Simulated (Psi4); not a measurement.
OY (SMILES [O]=[Y]), doublet, geometry from GFN2-xTB (such geometries of metal compounds can be far from the true shape) (core potentials on Y).

Input for Psi4:
```
memory 2 GB

molecule mol {
0 2
  Y    -0.000000   -0.000000   -0.320924
  O     0.000000    0.000000    1.564505
}

set basis def2-svp
set reference uks

energy('pbe')
print_variables()
```

### Question
What is the computed total energy (PBE/def2-SVP (Psi4))?

### Answer
-113.4109 Eh

### Question
Predict the nuclear repulsion energy at this geometry, with the def2 core potential on Y.

### Answer
24.6987 Eh

The total energy belongs to the state on which the SCF converged, which isn't shown to be the lowest. The nuclear repulsion depends only on the geometry and the nuclear charges, Y's being reduced by the core electrons that its potential replaces.
